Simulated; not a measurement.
Reaction (formal exchange of groups at a B–Si bond): `FB[SiH2]S` + `FC1C=N1` → `FBC1(F)C=N1` + `[SiH3]S`

Program: an electronic-structure code. Geometries: PBE0-D4/def2-TZVP. ΔE: electronic, gas phase. CBS: MP2 limit from def2 TZ/QZ plus the TZ coupled-cluster correction, frozen cores. One conformer a species, not always the lowest.

`FB[SiH2]S`:

Cartesian coordinates in Å:
```
F 0.274 1.486 -1.660
B 0.844 0.897 -0.622
Si 0.074 -0.835 0.103
S -1.341 -0.196 1.595
H 1.752 1.487 -0.100
H -0.569 -1.709 -0.916
H 1.074 -1.621 0.870
H -2.108 0.491 0.731
```

`FC1C=N1`:

Cartesian coordinates in Å:
```
F 0.379 -1.368 0.901
C -0.102 -0.146 0.546
C 0.203 0.376 -0.738
N -0.957 -0.108 -0.647
H -0.371 0.429 1.425
H 0.848 0.817 -1.486
```

`FBC1(F)C=N1`:

Cartesian coordinates in Å:
```
F -2.213 -0.875 0.236
B -1.139 -0.457 -0.398
C 0.017 0.203 0.396
F -0.188 0.397 1.732
C 1.394 0.235 -0.034
N 0.813 1.314 -0.258
H -1.063 -0.602 -1.583
H 2.378 -0.214 -0.092
```

`[SiH3]S`:

Z-matrix (Å, degrees):
```
Si
S 1 2.137
H 1 1.485 2 111.6
H 1 1.485 2 111.6 3 -122.0
H 1 1.482 2 104.8 3 119.0
H 2 1.344 1 94.7 3 60.9
```

```csv
species,CCSD(T)/def2-SVP energy (Eh)
`FB[SiH2]S`,-813.21324
`FC1C=N1`,-231.15915
`FBC1(F)C=N1`,-355.51223
`[SiH3]S`,-688.87891
```

**Question.** Work out ΔE.

**Answer.** ΔE = (-355.51223) + (-688.87891) − (-813.21324) − (-231.15915) = -0.01875 Eh = -0.51 eV. CCSD(T)/CBS gives -0.45 eV.

Largest T1 diagnostic among the species: 0.014.

Leaving LDA and LC-ωPBE aside and taking each functional with its dispersion term where it has one, the values, not all of them listed here, spread over 0.10 eV, from ωB97M-V to PBE-D4. LDA lies −0.05 eV from PBE without D4. At CCSD(T), def2-SVP lies −0.06 eV from the extrapolated value and def2-TZVPP −0.01 eV.

Wall-clock times of runs on species here (6 to 8 atoms): PBE-D4/def2-TZVPP single point (4 runs), 1.4 to 3.4 s each; LC-wPBE/def2-TZVPP single point (3 runs), 1.5 to 3.4 s each; PBE0-D4/def2-TZVPP single point (4 runs), 1.4 to 3.6 s each; wB97M-V/def2-TZVPP single point (4 runs), 6 to 15 s each; PBE0-D4/def2-TZVP relaxation (4 runs), 7.5 to 39 s each; PBE0-D4/def2-TZVP vibrational analysis (4 runs), 28 s to 1.9 min each. They ran on 2 threads of Arm Neoverse V1 or Intel Xeon 6975P-C (where recorded). Some hosts were shared with other jobs. The program was a development build.
